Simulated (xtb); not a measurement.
Cl$_{4}$OW (SMILES [O]=[W]([Cl])([Cl])([Cl])[Cl]), singlet, from a rough starting geometry (GFN-xTB shapes and energies of metal compounds can be far from the true ones).

xtb was given this input:
```
$ xtb mol.xyz --gfn 2 --opt vtight --json

# file mol.xyz
6

W      0.12911377    -0.06549801    -0.05463317
O      1.51689567    -0.50073616    -0.85044628
Cl     0.42518463    -0.51648060     2.07004319
Cl    -1.24106641     0.79048838    -1.68542864
Cl    -1.15495381    -1.83368407    -0.06738846
Cl     0.33252089     2.13307446     0.52478933
```

Problem. Give the HOMO-LUMO gap at the level GFN2-xTB (xtb).

Solution. 2.43 eV

Problem. Predict the dipole moment from GFN2-xTB.

Solution. 1.40 D

Problem. What is the computed total energy at the end of the optimisation (GFN2-xTB)?

Solution. -24.939178 Ha
